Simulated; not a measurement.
`[Cl][In]([Cl])[Cl]` + `C[S][Zn][Br]` → `C[S][In]([Cl])[Cl]` + `[Cl][Zn][Br]`  (redistribution)

Isolated molecules relaxed with PBE0-D4/def2-TZVP; ΔE leaves out vibrations. CCSD(T)/CBS is the MP2 limit (def2-TZVPP, def2-QZVPP) plus CCSD(T) − MP2 in def2-TZVPP, frozen cores. DFT in def2-TZVPP. B3LYP here is the variant with VWN-RPA as its local correlation; programs differ in this. Elements past krypton have def2 core potentials. For Br, In outer-core shells are correlated without core-valence functions, which leaves a few kJ/mol of doubt a bond. Scalar relativity is left out up to krypton. Each species was taken in one conformer, which may not be the lowest.

| level | ΔE (kcal/mol) |
| --- | --- |
| B3LYP-D4 | -6.4 |
| BHLYP-D4 | -6.9 |
| PBE0 | -6.0 |
| CAM-B3LYP | -5.9 |
| HF/def2-SVP | -5.8 |
| MP2/def2-SVP | -5.2 |
| HF/def2-TZVPP | -6.5 |
| HF/def2-QZVPP | -6.8 |

Problem. What does CCSD(T)/CBS give? (An estimate is asked.)

Solution. Computed: -7.4 kcal/mol. The listed levels differ from it by 1.0, 0.5, 1.4, 1.5, 1.6, 2.2, 0.9, 0.6 kcal/mol.

Largest T1 diagnostic among the species: 0.013.

At CCSD(T), def2-SVP lies +2.0 kcal/mol from the extrapolated value and def2-TZVPP +0.4 kcal/mol. Leaving LDA and LC-ωPBE aside and taking each functional with its dispersion term where it has one, the values, not all of them listed here, spread over 1.1 kcal/mol, from BHLYP-D4 to revPBE-D4. LDA lies −1.0 kcal/mol from PBE without D4. From BLYP to BHLYP (50 % exact exchange), in def2-TZVPP and without D4, ΔE moves by −1.1 kcal/mol.

CCSD(T)/CBS has its own doubt, a few kJ/mol and more with outer-core shells, so smaller differences from it don't rank the levels.

Wall times of runs on species here (3 to 8 atoms): revPBE-D4/def2-TZVPP single point (4 runs), 0.85 to 2.3 s each; PBE0-D4/def2-TZVPP single point (4 runs), 1.6 to 4.4 s each; MP2/def2-QZVPP single point (2 runs), 6.5 to 20 s each; CCSD(T)/def2-TZVPP single point (2 runs), 26 s to 3.8 min each. They ran on 2 to 4 threads of Arm Neoverse V2 or Intel Xeon Platinum 8581C (where recorded). Some hosts were shared, so the times are rough. The program was a development build.
